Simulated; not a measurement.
Reactions of CH$_{3}$F$_{2}$GaS, SMILES `C[S][Ga]([F])[F]`.

Program: an electronic-structure code. Geometries: PBE0-D4/def2-TZVP. ΔE: electronic, gas phase. CCSD(T)/CBS adds triple-zeta CCSD(T) − MP2 to the extrapolated MP2 energy (def2 sets, frozen cores). This one scheme is used for every species. def2 core potentials past Kr. For Br, Ga, I, Se, Ta outer-core shells are correlated without core-valence functions, which leaves a few kJ/mol of doubt a bond. Scalar relativity is left out up to krypton. Each species was taken in one conformer, which may not be the lowest.

Order these by ΔE at CCSD(T)/CBS, lowest first. (An estimate is asked.)
A. `C[S][Ga]([F])[F]` + `[OH][Ga]([OH])[OH]` → `C[O][Ga]([OH])[OH]` + `[F][Ga]([F])[SH]`
B. `C[S][Ga]([F])[F]` + CH₄ → `C[S][Ga]([CH3])[F]` + H–F
C. `C[S][Ga]([F])[F]` + H₂S → `[F][Ga]([F])[SH]` + CH₃SH
D. `C[S][Ga]([F])[F]` + `[OH][Ta]([OH])([OH])([F])[F]` → `C[O][Ta]([OH])([OH])([F])[F]` + `[F][Ga]([F])[SH]`
E. `C[S][Ga]([F])[F]` + H₂ → `[F][GaH][F]` + CH₃SH
F. `C[S][Ga]([F])[F]` + `C=C(F)Br` → `[F][Ga]([F])[Br]` + `C=C(F)SC`
G. `C[S][Ga]([F])[F]` + HI → `[F][Ga]([F])[I]` + CH₃SH
H. `C[S][Ga]([F])[F]` + H₂Se → `[F][Ga]([F])[SeH]` + CH₃SH

F (-13.9 kcal/mol), G (-8.3 kcal/mol), H (-3.9 kcal/mol), C (-0.1 kcal/mol), D (+5.3 kcal/mol), A (+11.7 kcal/mol), E (+14.5 kcal/mol), B (+18.6 kcal/mol).

Largest T1 diagnostic: 0.018, for `[OH][Ta]([OH])([OH])([F])[F]`.

Wall-clock times of runs on species here (2 to 12 atoms): PBE0-D4/def2-TZVP relaxation (20 runs), 0.15 to 66 s each on 2 to 4 threads, plus one NVIDIA H100 GPU for 3 of the runs; PBE0-D4/def2-TZVP vibrational analysis (16 runs), 0.15 s to 2.5 min each on 2 to 4 threads. They ran on various AMD EPYC, Arm Neoverse and Intel Xeon processors (where recorded). Some hosts and some GPUs were shared, so the times are rough. The program was a development build.
